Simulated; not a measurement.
CH3ClFIn, SMILES `[CH3][In]([F])[Cl]`. Charge 0, multiplicity 1. In takes the def2 core potential.

```xyz
7

C     0.375    0.900    0.537
In   -0.365   -0.791   -0.507
F    -1.691   -0.623   -1.923
Cl    0.171   -3.029   -0.248
H     0.232    0.749    1.607
H     1.439    1.007    0.329
H    -0.162    1.786    0.205
```

Task: What are the harmonic wavenumbers in cm⁻¹ at PBE0-D4/def2-TZVP (finite differences of forces, unscaled)? (An estimate is asked.)

Result: The calculation gave: 23, 90, 120, 130, 364, 525, 590, 740, 761, 1200, 1447, 1448, 3078, 3177, 3190.

Task: Is this a minimum?

Result: Yes, all 15 modes are real.

Task: Give the ideal-gas thermochemistry at 298.15 K and 1 bar (rigid rotor, harmonic oscillator; point group C1, symmetry number 1).

Result: Zero-point energy 101.0 kJ/mol; H(298) − E = 121.3 kJ/mol; entropy 366.9 J/(mol·K), of which translation 173.9, rotation 114.4, vibration 78.6; G(298) − E = 11.9 kJ/mol. Modes under 100 cm⁻¹ are hindered rotations or soft bends, so the harmonic entropy is rough.

Task: And at 400, 500, 600, 800 and 1000 K?

Result: 
| T (K) | H − E (kJ/mol) | S (J/mol/K) | G − E (kJ/mol) |
| --- | --- | --- | --- |
| 400 | 130.9 | 394.7 | -26.9 |
| 500 | 141.3 | 417.7 | -67.6 |
| 600 | 152.3 | 437.8 | -110.4 |
| 800 | 175.9 | 471.6 | -201.4 |
| 1000 | 201.1 | 499.7 | -298.7 |

Wall times of runs on this molecule (7 atoms): PBE0-D4/def2-TZVP relaxation, 21 s; PBE0-D4/def2-TZVP vibrational analysis, 81 s. They ran on 4 threads (processor not recorded). The program was a development build.
